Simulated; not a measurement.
C2H4NSi, SMILES `C#C[N+][SiH3]` (charge 1, multiplicity 3).

Cartesian coordinates (Å):
SMILES: C([N+][SiH3])#C
```xyz
8

C      1.9771     1.5509     0.5708
C      0.9974     0.7833     0.2383
N      0.0964     0.0751    -0.0699
Si    -1.2838    -1.0085    -0.5347
H      2.7885     2.1932     0.8510
H     -0.7729    -1.6748    -1.7397
H     -1.4259    -1.8663     0.6490
H     -2.3768    -0.0528    -0.7569
```
Charge +1, spin multiplicity 3.

### Question
Give the CASSCF energy and the corrected energy for frozen-core SC-NEVPT2@CASSCF(2e,2o)/cc-pVTZ // B3LYP-D3(BJ)/def2-TZVP.

### Answer

The CASSCF energy is -421.1463 Ha. The corrected energy is -421.7203 Ha.
